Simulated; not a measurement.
`C[O][Al]([OH])[CH2]Cl` + `O[SiH](O)[SiH3]` → `C[O][Al]([OH])[SiH3]` + `O[SiH](O)CCl`  (redistribution)

Isolated molecules relaxed with PBE0-D4/def2-TZVP; ΔE leaves out vibrations. CCSD(T)/CBS is the MP2 limit (def2-TZVPP, def2-QZVPP) plus CCSD(T) − MP2 in def2-TZVPP, frozen cores. This one scheme is used for every species. Functionals use def2-TZVPP. One conformer a species, not always the lowest.

`C[O][Al]([OH])[CH2]Cl`:

```xyz
12

C     0.710   -1.286    1.456
O    -0.316   -0.373    1.200
Al   -0.770    0.578   -0.109
O    -2.005    1.718    0.059
C     0.107    0.428   -1.843
Cl    1.694    1.200   -1.412
H     1.381   -1.420    0.599
H     0.290   -2.263    1.717
H     1.315   -0.943    2.302
H    -2.425    1.908    0.896
H    -0.320    1.021   -2.650
H     0.338   -0.569   -2.215
```

`O[SiH](O)[SiH3]`:

Cartesian coordinates in Å:
```
O -0.513 1.326 -1.394
Si -0.739 0.112 -0.302
O -1.389 0.641 1.116
Si 1.278 -0.905 0.319
H 0.129 2.003 -1.176
H -1.680 -0.799 -1.005
H -2.282 0.991 1.095
H 2.209 0.114 0.881
H 1.927 -1.519 -0.872
H 1.057 -1.965 1.339
```

`C[O][Al]([OH])[SiH3]`:

Z-matrix (Å, degrees):
```
C
O 1 1.396
H 1 1.095 2 110.2
H 1 1.098 2 112.6 3 120.6
H 1 1.095 2 110.2 3 -118.9
Al 2 1.686 1 136.1 3 -120.7
Si 6 2.439 2 122.9 1 0.0
O 6 1.691 2 118.8 1 180.0
H 7 1.491 6 111.3 2 -0.5
H 7 1.490 6 111.3 2 119.5
H 7 1.490 6 111.3 2 -120.4
H 8 0.956 6 123.5 2 -0.0
```

`O[SiH](O)CCl`:

Z-matrix (Å, degrees):
```
Si
O 1 1.634
C 1 1.880 2 111.5
O 1 1.639 2 107.8 3 119.2
H 1 1.479 2 106.9 3 -118.6
H 2 0.958 1 117.6 3 -87.1
Cl 3 1.794 1 107.4 2 174.5
H 3 1.090 1 113.0 2 -67.3
H 3 1.091 1 112.9 2 56.5
H 4 0.960 1 116.4 2 -163.5
```

```json
{"level": "PBE-D4", "ΔE (kJ/mol)": "-21.6"}
{"level": "ωB97X-V", "ΔE (kJ/mol)": "-23.7"}
{"level": "B2PLYP", "ΔE (kJ/mol)": "-22.8"}
{"level": "PBE", "ΔE (kJ/mol)": "-22.2"}
{"level": "PBE0", "ΔE (kJ/mol)": "-24.9"}
{"level": "MP2/def2-TZVPP", "ΔE (kJ/mol)": "-24.3"}
{"level": "SCS-MP2/def2-TZVPP", "ΔE (kJ/mol)": "-23.9"}
{"level": "SCS-MP2/def2-QZVPP", "ΔE (kJ/mol)": "-23.9"}
```

**Question.** What does CCSD(T)/CBS give? (Best estimate.)

**Answer.** The program gave: -25.1 kJ/mol. The listed levels differ from it by 3.5, 1.4, 2.3, 2.9, 0.2, 0.8, 1.2, 1.2 kJ/mol.

Largest T1 diagnostic among the species: 0.013.

CCSD(T)/CBS has its own doubt, a few kJ/mol and more with outer-core shells, so smaller differences from it don't rank the levels.

Wall times of runs on species here (10 to 12 atoms): PBE-D4/def2-TZVPP single point (4 runs), 2 to 3.6 s each on 2 to 4 threads, plus one NVIDIA H100 GPU for one of the runs; wB97X-V/def2-TZVPP single point (4 runs), 4.9 to 9.5 s each on 2 to 4 threads, plus one NVIDIA H100 GPU for one of the runs; PBE0-D4/def2-TZVP relaxation (4 runs), 7 s to 1.8 min each on 2 to 4 threads, plus one NVIDIA H100 GPU for 2 of the runs; PBE0-D4/def2-TZVP vibrational analysis (2 runs), 72 to 94 s each on 2 to 4 threads, plus one NVIDIA H100 GPU for one of the runs. They ran on AMD EPYC 7R13 or Arm Neoverse V1 (where recorded). Some hosts and some GPUs were shared, so the times are rough. The program was a development build.
